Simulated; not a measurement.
Born–Oppenheimer molecular dynamics of C₄H₁₀OSi (16 atoms, charge 0, multiplicity 1). It starts at the highest image of a converged band. Of that band: Neighbouring images differ by up to 1.5 eV, so the band resolves the path poorly. A vibrational analysis at the climbing image gives one clearly imaginary mode, 1646i cm⁻¹: a first-order saddle point.

The calculation used RKS r2SCANh-D4/STO-3G.

```
ensemble                      : NVE (velocity Verlet)
time step                     : 0.5 fs
steps asked                   : 92
starting velocities drawn for : 300 K
seed                          : 6445
```

Frames 0.5 fs apart, positions in Å, forces in eV/Å.

Velocities at 25.0 fs (Å/ps):

```
C 0.04 1.09 -2.14
C -5.70 2.37 15.94
C 0.02 -2.39 -5.22
O -2.08 1.28 1.12
C 2.54 -4.53 -0.64
Si 0.68 3.25 -1.40
H 10.21 0.89 -17.78
H 38.40 -22.55 9.82
H -12.32 -0.84 -37.03
H 9.29 -60.92 25.07
H 12.80 6.86 -49.43
H -8.12 3.95 2.30
H 3.55 -5.98 -11.55
H 14.84 0.51 14.08
H 2.58 -4.17 -12.29
H -20.34 12.64 3.33
```

```xyz
16
Properties=species:S:1:pos:R:3:forces:R:3 time_fs=25.0 energy_less_start_eV=-0.358 T=499
C -1.252 -0.962 -1.065 -0.07 2.45 0.29
C -0.206 -0.624 0.094 1.14 -2.62 -1.70
C 0.801 -2.094 0.423 -0.91 2.99 -0.33
O 1.847 -1.431 1.034 0.07 -0.86 -0.31
C 0.726 0.635 -0.383 -2.33 0.08 2.07
Si -0.197 2.121 0.428 1.46 -0.31 -0.97
H -1.897 -1.767 -0.757 0.07 -1.41 -0.29
H -0.755 -1.044 -2.053 -0.15 -0.88 0.63
H -2.007 -0.137 -1.242 1.10 -0.27 0.61
H -0.804 -0.587 1.070 1.01 0.98 -1.08
H 2.574 -2.143 1.254 -0.69 0.29 -0.07
H 1.676 0.492 0.121 0.58 0.11 0.06
H 0.910 0.771 -1.481 -0.66 -0.69 0.97
H -1.543 2.148 -0.066 -0.20 0.13 0.06
H -0.161 2.002 1.863 -0.13 -0.12 0.01
H 0.513 3.332 0.075 -0.30 0.11 0.05
16
Properties=species:S:1:pos:R:3:forces:R:3 time_fs=25.5 energy_less_start_eV=-0.290 T=462
C -1.252 -0.961 -1.066 0.11 2.56 0.15
C -0.209 -0.623 0.102 1.16 -2.80 -1.93
C 0.801 -2.095 0.420 -0.87 3.04 -0.35
O 1.847 -1.431 1.034 0.00 -0.84 -0.41
C 0.727 0.633 -0.383 -2.51 0.22 1.98
Si -0.196 2.123 0.428 1.64 -0.38 -1.01
H -1.892 -1.768 -0.766 -0.05 -1.52 -0.20
H -0.736 -1.056 -2.047 -0.27 -0.79 0.74
H -2.012 -0.138 -1.259 1.23 -0.38 0.65
H -0.799 -0.616 1.081 0.92 1.18 -1.03
H 2.580 -2.139 1.229 -0.61 0.22 0.03
H 1.673 0.494 0.123 0.74 0.08 0.12
H 0.911 0.767 -1.486 -0.69 -0.72 1.13
H -1.536 2.149 -0.059 -0.43 0.13 -0.03
H -0.160 2.000 1.857 -0.11 -0.12 0.14
H 0.503 3.339 0.077 -0.25 0.13 0.03
16
Properties=species:S:1:pos:R:3:forces:R:3 time_fs=26.0 energy_less_start_eV=-0.241 T=435
C -1.252 -0.960 -1.067 0.26 2.46 0.09
C -0.212 -0.623 0.109 1.22 -2.94 -2.19
C 0.801 -2.095 0.417 -0.84 3.08 -0.38
O 1.845 -1.430 1.035 -0.09 -0.79 -0.51
C 0.728 0.631 -0.383 -2.62 0.32 1.99
Si -0.196 2.125 0.427 1.78 -0.44 -1.04
H -1.887 -1.773 -0.776 -0.10 -1.50 -0.14
H -0.718 -1.071 -2.040 -0.37 -0.67 0.80
H -2.014 -0.140 -1.276 1.30 -0.42 0.67
H -0.791 -0.643 1.090 0.79 1.34 -0.92
H 2.584 -2.134 1.204 -0.51 0.12 0.12
H 1.671 0.497 0.124 0.81 0.05 0.14
H 0.910 0.762 -1.488 -0.70 -0.74 1.19
H -1.530 2.150 -0.052 -0.65 0.12 -0.12
H -0.159 1.997 1.851 -0.10 -0.13 0.27
H 0.492 3.345 0.079 -0.20 0.14 0.01
16
Properties=species:S:1:pos:R:3:forces:R:3 time_fs=26.5 energy_less_start_eV=-0.217 T=422
C -1.252 -0.958 -1.068 0.38 2.15 0.13
C -0.214 -0.623 0.116 1.31 -3.03 -2.47
C 0.800 -2.095 0.415 -0.81 3.10 -0.41
O 1.844 -1.430 1.035 -0.19 -0.71 -0.60
C 0.728 0.629 -0.382 -2.65 0.38 2.11
Si -0.195 2.126 0.426 1.88 -0.50 -1.07
H -1.882 -1.782 -0.786 -0.07 -1.35 -0.11
H -0.701 -1.086 -2.030 -0.44 -0.55 0.81
H -2.013 -0.142 -1.290 1.28 -0.41 0.68
H -0.781 -0.666 1.096 0.63 1.48 -0.76
H 2.587 -2.130 1.179 -0.38 0.01 0.21
H 1.671 0.499 0.126 0.80 0.03 0.13
H 0.908 0.755 -1.487 -0.69 -0.74 1.15
H -1.525 2.151 -0.045 -0.82 0.11 -0.19
H -0.158 1.994 1.846 -0.08 -0.13 0.38
H 0.480 3.353 0.081 -0.15 0.16 0.00
16
Properties=species:S:1:pos:R:3:forces:R:3 time_fs=27.0 energy_less_start_eV=-0.215 T=420
C -1.252 -0.956 -1.069 0.47 1.63 0.26
C -0.216 -0.624 0.123 1.43 -3.08 -2.77
C 0.800 -2.094 0.412 -0.79 3.09 -0.44
O 1.843 -1.430 1.036 -0.29 -0.62 -0.67
C 0.727 0.627 -0.381 -2.60 0.40 2.33
Si -0.194 2.128 0.425 1.92 -0.55 -1.08
H -1.877 -1.793 -0.796 0.02 -1.07 -0.11
H -0.684 -1.103 -2.019 -0.48 -0.42 0.77
H -2.008 -0.146 -1.303 1.19 -0.32 0.65
H -0.769 -0.686 1.101 0.44 1.59 -0.54
H 2.589 -2.125 1.156 -0.25 -0.11 0.29
H 1.674 0.502 0.128 0.71 0.02 0.08
H 0.904 0.746 -1.483 -0.67 -0.71 1.03
H -1.523 2.152 -0.039 -0.93 0.10 -0.23
H -0.158 1.991 1.842 -0.07 -0.12 0.45
H 0.468 3.360 0.082 -0.09 0.17 -0.01
16
Properties=species:S:1:pos:R:3:forces:R:3 time_fs=27.5 energy_less_start_eV=-0.230 T=428
C -1.252 -0.953 -1.070 0.55 0.95 0.46
C -0.218 -0.625 0.129 1.57 -3.07 -3.08
C 0.799 -2.092 0.409 -0.77 3.07 -0.48
O 1.842 -1.429 1.036 -0.38 -0.53 -0.73
C 0.726 0.625 -0.379 -2.49 0.38 2.63
Si -0.193 2.129 0.424 1.88 -0.58 -1.07
H -1.872 -1.807 -0.807 0.15 -0.70 -0.11
H -0.669 -1.122 -2.006 -0.49 -0.28 0.68
H -2.001 -0.150 -1.315 1.03 -0.18 0.61
H -0.757 -0.702 1.105 0.24 1.66 -0.29
H 2.590 -2.121 1.132 -0.12 -0.22 0.36
H 1.678 0.504 0.130 0.54 0.02 -0.01
H 0.898 0.735 -1.477 -0.62 -0.67 0.82
H -1.522 2.153 -0.033 -0.98 0.08 -0.26
H -0.157 1.988 1.839 -0.05 -0.12 0.50
H 0.456 3.368 0.084 -0.04 0.18 -0.03
16
Properties=species:S:1:pos:R:3:forces:R:3 time_fs=28.0 energy_less_start_eV=-0.252 T=440
C -1.251 -0.951 -1.070 0.66 0.15 0.72
C -0.219 -0.627 0.134 1.71 -3.01 -3.36
C 0.798 -2.090 0.406 -0.76 3.03 -0.52
O 1.841 -1.429 1.036 -0.44 -0.46 -0.77
C 0.725 0.623 -0.377 -2.32 0.35 3.00
Si -0.192 2.131 0.423 1.77 -0.61 -1.06
H -1.867 -1.823 -0.818 0.29 -0.28 -0.12
H -0.655 -1.140 -1.991 -0.48 -0.13 0.55
H -1.992 -0.155 -1.325 0.80 0.03 0.53
H -0.744 -0.714 1.107 0.03 1.70 -0.03
H 2.591 -2.117 1.110 -0.02 -0.31 0.42
H 1.683 0.507 0.133 0.32 0.02 -0.11
H 0.891 0.722 -1.469 -0.57 -0.62 0.54
H -1.524 2.155 -0.028 -0.96 0.06 -0.26
H -0.157 1.984 1.837 -0.04 -0.10 0.51
H 0.444 3.376 0.086 0.00 0.17 -0.04
16
Properties=species:S:1:pos:R:3:forces:R:3 time_fs=28.5 energy_less_start_eV=-0.274 T=452
C -1.251 -0.948 -1.071 0.80 -0.69 1.02
C -0.220 -0.630 0.139 1.85 -2.91 -3.60
C 0.797 -2.087 0.403 -0.76 2.97 -0.56
O 1.840 -1.429 1.036 -0.47 -0.40 -0.80
C 0.723 0.621 -0.374 -2.13 0.29 3.38
Si -0.191 2.132 0.421 1.59 -0.62 -1.02
H -1.861 -1.840 -0.829 0.41 0.15 -0.12
H -0.642 -1.159 -1.975 -0.44 0.01 0.39
H -1.980 -0.160 -1.333 0.53 0.27 0.43
H -0.730 -0.721 1.110 -0.18 1.72 0.23
H 2.592 -2.114 1.089 0.05 -0.36 0.46
H 1.689 0.509 0.135 0.08 0.03 -0.23
H 0.883 0.709 -1.460 -0.50 -0.56 0.22
H -1.528 2.157 -0.023 -0.86 0.04 -0.24
H -0.157 1.980 1.836 -0.02 -0.09 0.48
H 0.431 3.385 0.087 0.04 0.15 -0.04
16
Properties=species:S:1:pos:R:3:forces:R:3 time_fs=29.0 energy_less_start_eV=-0.293 T=463
C -1.250 -0.945 -1.071 0.98 -1.53 1.31
C -0.221 -0.633 0.142 1.97 -2.78 -3.77
C 0.796 -2.084 0.399 -0.76 2.90 -0.60
O 1.839 -1.429 1.036 -0.45 -0.38 -0.82
C 0.720 0.619 -0.371 -1.93 0.22 3.73
Si -0.189 2.133 0.420 1.34 -0.62 -0.97
H -1.855 -1.856 -0.840 0.49 0.56 -0.09
H -0.630 -1.179 -1.958 -0.38 0.14 0.21
H -1.967 -0.164 -1.341 0.23 0.54 0.31
H -0.718 -0.725 1.113 -0.36 1.71 0.45
H 2.594 -2.112 1.068 0.07 -0.38 0.50
H 1.695 0.512 0.136 -0.16 0.03 -0.33
H 0.873 0.693 -1.450 -0.43 -0.48 -0.12
H -1.535 2.159 -0.019 -0.70 0.02 -0.19
H -0.157 1.976 1.837 -0.01 -0.06 0.42
H 0.419 3.394 0.089 0.08 0.12 -0.05
16
Properties=species:S:1:pos:R:3:forces:R:3 time_fs=29.5 energy_less_start_eV=-0.311 T=473
C -1.249 -0.943 -1.072 1.19 -2.29 1.59
C -0.221 -0.637 0.146 2.04 -2.61 -3.83
C 0.794 -2.080 0.396 -0.76 2.80 -0.64
O 1.837 -1.430 1.036 -0.38 -0.38 -0.82
C 0.717 0.617 -0.367 -1.74 0.15 3.99
Si -0.188 2.134 0.418 1.05 -0.60 -0.89
H -1.847 -1.871 -0.852 0.52 0.90 -0.04
H -0.619 -1.197 -1.941 -0.30 0.27 0.02
H -1.954 -0.167 -1.348 -0.06 0.79 0.18
H -0.706 -0.725 1.118 -0.50 1.68 0.60
H 2.595 -2.111 1.049 0.05 -0.36 0.53
H 1.701 0.515 0.137 -0.37 0.02 -0.41
H 0.863 0.677 -1.440 -0.36 -0.41 -0.42
H -1.543 2.161 -0.016 -0.49 0.00 -0.14
H -0.157 1.972 1.838 0.01 -0.04 0.33
H 0.407 3.404 0.090 0.11 0.08 -0.05
16
Properties=species:S:1:pos:R:3:forces:R:3 time_fs=30.0 energy_less_start_eV=-0.333 T=485
C -1.248 -0.941 -1.072 1.39 -2.91 1.82
C -0.221 -0.642 0.148 2.06 -2.42 -3.77
C 0.793 -2.075 0.392 -0.77 2.69 -0.67
O 1.836 -1.430 1.035 -0.27 -0.41 -0.82
C 0.714 0.616 -0.362 -1.57 0.08 4.12
Si -0.186 2.135 0.417 0.72 -0.57 -0.80
H -1.837 -1.884 -0.864 0.48 1.16 0.03
H -0.608 -1.216 -1.923 -0.22 0.39 -0.17
H -1.941 -0.168 -1.354 -0.30 1.00 0.07
H -0.695 -0.720 1.123 -0.59 1.63 0.65
H 2.596 -2.110 1.031 -0.01 -0.31 0.56
H 1.706 0.518 0.137 -0.54 0.01 -0.46
H 0.851 0.660 -1.431 -0.29 -0.34 -0.65
H -1.552 2.163 -0.013 -0.25 -0.02 -0.08
H -0.157 1.967 1.840 0.02 -0.01 0.21
H 0.396 3.413 0.092 0.14 0.03 -0.05
16
Properties=species:S:1:pos:R:3:forces:R:3 time_fs=30.5 energy_less_start_eV=-0.364 T=503
C -1.247 -0.940 -1.071 1.56 -3.34 1.98
C -0.220 -0.646 0.150 2.03 -2.20 -3.55
C 0.791 -2.070 0.389 -0.78 2.57 -0.70
O 1.834 -1.430 1.035 -0.13 -0.45 -0.82
C 0.711 0.614 -0.356 -1.43 0.00 4.08
Si -0.184 2.137 0.415 0.39 -0.53 -0.69
H -1.827 -1.894 -0.875 0.39 1.33 0.12
H -0.599 -1.233 -1.906 -0.14 0.50 -0.35
H -1.928 -0.166 -1.361 -0.46 1.11 -0.02
H -0.686 -0.712 1.131 -0.62 1.56 0.60
H 2.598 -2.110 1.015 -0.10 -0.23 0.59
H 1.710 0.521 0.135 -0.65 0.00 -0.48
H 0.839 0.641 -1.424 -0.24 -0.26 -0.78
H -1.562 2.165 -0.010 -0.01 -0.05 -0.02
H -0.157 1.963 1.843 0.03 0.03 0.09
H 0.384 3.423 0.093 0.16 -0.03 -0.05
```

Of the whole run (46 fs, mean temperature of the second half 577 K): The conserved energy stayed within 0.21 meV per atom of its start (net change 0.1 meV per atom), so the integration is sound. The system heated up, since it started high on the potential surface and ran downhill. A run of 0.046 ps of so small a system gives no equilibrium averages. The orbitals stay closed-shell, which can raise the energy where a bond breaks towards radicals; this wasn't checked here. Limits of this set-up: minimal basis.

Time of the run: 6.4 min on 1 thread of Intel(R) Xeon(R) Platinum 8488C (Sapphire Rapids) (shared host), peak memory 0.16 GiB.
